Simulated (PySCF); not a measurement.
Structure with atom numbers: `[CH2:1]=[C:2]([CH3:3])[P:4]1[CH2:5][CH:6]([SiH3:7])[CH2:8]1`. Hydrogens are named by the atom that carries them. Ha(C1) is cis to C3; Ha(C5), Ha(C8) are cis to Si7 on the ring; Hb(C1) is trans to C3; Hb(C5), Hb(C8) are trans to Si7 on the ring.

- GFN2-xTB geometry
- shieldings: GIAO PBE0/pcSseg-1
- run in PySCF 2.14
- a single conformation, one averaged value for each set of equivalent atoms, isolated molecule, non-relativistic

**Question.** List the cross peaks expected in HSQC, COSY and HMBC spectra.

**Answer.** 

HSQC (one-bond C–H):
```csv
δH,δC
6.14 (Ha(C1)),125.5 (C1)
5.68 (Hb(C1)),125.5 (C1)
3.40 (H(C6)),25.4 (C6)
2.18 (H(C3)),24.2 (C3)
2.16 (Ha(C5)/Ha(C8)),29.3 (C5/C8)
1.74 (Hb(C5)/Hb(C8)),29.3 (C5/C8)
```

COSY cross peaks (H two or three bonds apart, from the bond graph; peaks can be absent where the dihedral angle is near 90°):
```csv
δH,δH
6.14 (Ha(C1)),5.68 (Hb(C1))
3.73 (H(Si7)),3.40 (H(C6))
3.40 (H(C6)),2.16 (Ha(C5)/Ha(C8))
3.40 (H(C6)),1.74 (Hb(C5)/Hb(C8))
2.16 (Ha(C5)/Ha(C8)),1.74 (Hb(C5)/Hb(C8))
```

HMBC (two and three bonds, from the bond graph):
```csv
δH,δC
6.14 (Ha(C1)),"159.1 (C2), 24.2 (C3)"
5.68 (Hb(C1)),"159.1 (C2), 24.2 (C3)"
3.73 (H(Si7)),"29.3 (C5/C8), 25.4 (C6)"
3.40 (H(C6)),29.3 (C5/C8)
2.18 (H(C3)),"159.1 (C2), 125.5 (C1)"
2.16 (Ha(C5)/Ha(C8)),"159.1 (C2), 29.3 (C5/C8), 25.4 (C6)"
1.74 (Hb(C5)/Hb(C8)),"159.1 (C2), 29.3 (C5/C8), 25.4 (C6)"
```

δ = σ(ref) − σ, references computed at the same level: ¹H (σref 31.72) and ¹³C (σref 186.93) against TMS.

Short H···H contacts in this conformer between protons four or more bonds apart (candidates for NOE cross peaks, intensity ∝ r⁻⁶): Hb(C1)···Hb(C5) 2.33 Å, H(C3)···Hb(C8) 2.38 Å, Ha(C1)···H(C3) 2.43 Å.

Shifts are as computed. Against solution values, carbons near 30 ppm lie about +3 ppm off and those near 130 ppm about +5 ppm. Of 1211 compounds with measured shifts, 218 miss one by over three times the rms of a fit or turn the order of signals round; such compounds aren't used in these exercises.

The PBE0/pcSseg-1 NMR shielding run behind this (21 atoms in its input) took 55 s on one thread of Arm Neoverse V1, with a peak memory of 0.93 GiB. The host was shared, so the time is rough.
